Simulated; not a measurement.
Neutral osmium, configuration [Xe] 4f14 5d5 6s2 6p1 (not the ground configuration).

Method: Dirac Kohn-Sham, RPBE, spin-unpolarised, spherical densities, finite nucleus; open shells fill j = l - 1/2 first; Fermi nuclear charge, rms radius 5.4126 fm; computed with a radial shooting solver on a logarithmic mesh with Libxc functionals.

Energy parts (eV):
| part | energy |
|---|---|
| total | -470185.44 |
| kinetic | 533455.52 |
| electron-nucleus | -1177624.60 |
| Hartree | 183266.47 |
| exchange-correlation | -9282.83 |

Orbitals (lengths in bohr, moments of r in powers of bohr; r(90%) holds 90 % of the orbital's charge):
| orbital | occ. | eigenvalue (eV) | <r^2> | <r^4> | r(90%) | small-component weight |
|---|---|---|---|---|---|---|
| 1s1/2 | 2 | -73741.42 | 0.0004336 | 5.126e-07 | 0.0323 | 8.26e-02 |
| 2s1/2 | 2 | -12837.30 | 0.006585 | 0.00007586 | 0.116 | 1.88e-02 |
| 2p1/2 | 2 | -12292.63 | 0.004685 | 0.00004544 | 0.102 | 1.89e-02 |
| 2p3/2 | 4 | -10761.62 | 0.005880 | 0.00006780 | 0.113 | 1.69e-02 |
| 3s1/2 | 2 | -2990.092 | 0.04290 | 0.002784 | 0.284 | 6.23e-03 |
| 3p1/2 | 2 | -2745.991 | 0.03926 | 0.002444 | 0.276 | 6.17e-03 |
| 3p3/2 | 4 | -2412.105 | 0.04577 | 0.003286 | 0.297 | 5.61e-03 |
| 3d3/2 | 4 | -2002.665 | 0.03533 | 0.002210 | 0.270 | 5.50e-03 |
| 3d5/2 | 6 | -1930.337 | 0.03711 | 0.002417 | 0.276 | 5.34e-03 |
| 4s1/2 | 2 | -633.9249 | 0.2106 | 0.06433 | 0.620 | 2.07e-03 |
| 4p1/2 | 2 | -531.3864 | 0.2163 | 0.06965 | 0.634 | 1.98e-03 |
| 4p3/2 | 4 | -452.9921 | 0.2505 | 0.09336 | 0.682 | 1.77e-03 |
| 4d3/2 | 4 | -284.6229 | 0.2696 | 0.1166 | 0.722 | 1.57e-03 |
| 4d5/2 | 6 | -270.1003 | 0.2822 | 0.1278 | 0.739 | 1.51e-03 |
| 5s1/2 | 2 | -94.9015 | 1.135 | 1.884 | 1.44 | 4.88e-04 |
| 5p1/2 | 2 | -63.2331 | 1.360 | 2.808 | 1.59 | 4.10e-04 |
| 4f5/2 | 6 | -57.0610 | 0.3761 | 0.3111 | 0.902 | 1.12e-03 |
| 4f7/2 | 8 | -54.2556 | 0.3876 | 0.3320 | 0.916 | 1.10e-03 |
| 5p3/2 | 4 | -50.9277 | 1.617 | 3.998 | 1.74 | 3.50e-04 |
| 5d3/2 | 4 | -9.7174 | 3.419 | 22.44 | 2.65 | 1.79e-04 |
| 5d5/2 | 1 | -8.5843 | 3.712 | 26.86 | 2.77 | 1.66e-04 |
| 6s1/2 | 2 | -7.6971 | 9.215 | 136.4 | 4.20 | 6.26e-05 |
| 6p1/2 | 1 | -2.6924 | 17.68 | 570.9 | 6.02 | 3.25e-05 |
| 6p3/2 | 0 | -1.9739 | 23.29 | 998.0 | 6.96 | 2.44e-05 |

The highest occupied level is 6p1/2 at -2.692 eV. The electron density at the nucleus is 1.676e+06 e/bohr^3.

Cost: the calculation behind this took 0.19 s of wall time on one thread (processor not recorded).
